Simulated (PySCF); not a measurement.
BBr₂, SMILES Br[B]Br (connectivity only; charge and spin as stated), charge +1, multiplicity 1. Heavy atoms are numbered as in [Br:1][B:2][Br:3].

Geometry: B3LYP-D3(BJ)/def2-TZVP. The spin state was assumed, not searched. The isomer is the one that the SMILES or the coordinates give; other isomers of the formula were not compared.

Calculation: PBE/def2-TZVPD run with PySCF.

Mulliken values depend strongly on the basis, most of all with diffuse functions as here. Atomic charges (e), one atom of each kind:

```json
[
 {"atom": "Br1", "meta-Löwdin": "0.44", "Mulliken": "0.18", "IAO": "[?]"},
 {"atom": "B2", "meta-Löwdin": "0.12", "Mulliken": "0.64", "IAO": "[?]"}
]
```

Some entries are withheld; supply them. (An estimate is asked for; the answer gives what the named calculation found.)


- Br1, IAO: 0.47
- B2, IAO: 0.05
